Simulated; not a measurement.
The numbers below are computed, except where a source is named.
Effect of the nuclear size on neutral roentgenium, [Rn] 5f14 6d10 7s1. Level of theory: Dirac Kohn-Sham, BLYP, spin-unpolarised, spherical densities, finite nucleus; Fermi nuclear charge, rms radius 6.05 fm (a radial shooting solver on a logarithmic mesh with Libxc functionals). The rms radius is varied about that value; shifts are against it.

| rms radius (fm) | total energy shift (eV) | density at nucleus (e/bohr^3) | 1s1/2 shift (meV) | 2s1/2 shift (meV) | 6s1/2 shift (meV) | 6p1/2 shift (meV) | 7s1/2 shift (meV) | 6d5/2 shift (meV) | 7p1/2 (empty) shift (meV) |
|---|---|---|---|---|---|---|---|---|---|
| 5.1141 | -710 | 3.727e+07 | -254000 | -53500 | -265 | -38.0 | -27.7 | 4.91 | -1.13 |
| 5.562 | -373 | 3.454e+07 | -133000 | -28100 | -139 | -20.0 | -14.5 | 2.58 | -0.594 |
| 6.0522 | 0 | 3.199e+07 | 0.000 | 0.000 | 0.000 | 0.000 | 0.000 | 0.000 | 0.000 |
| 6.2701 | 167 | 3.098e+07 | 59600 | 12500 | 62.2 | 8.97 | 6.47 | -1.15 | 0.267 |
| 7.2203 | 900 | 2.725e+07 | 322000 | 67600 | 335 | 48.6 | 34.8 | -6.23 | 1.45 |

Slopes of the eigenvalues against <r^2> in GHz/fm^2, as finite differences over the two radii next to the reference (eigenvalue slopes, not the field-shift constants of lines): 1s1/2 5570000, 2s1/2 1170000, 6s1/2 5810, 6p1/2 836, 7s1/2 605, 6d5/2 -108, 7p1/2 (empty) 24.9.

Time and hardware: 5 timed runs behind this took 0.19 to 0.2 s of wall time each (median 0.19 s), on one thread (processor not recorded).
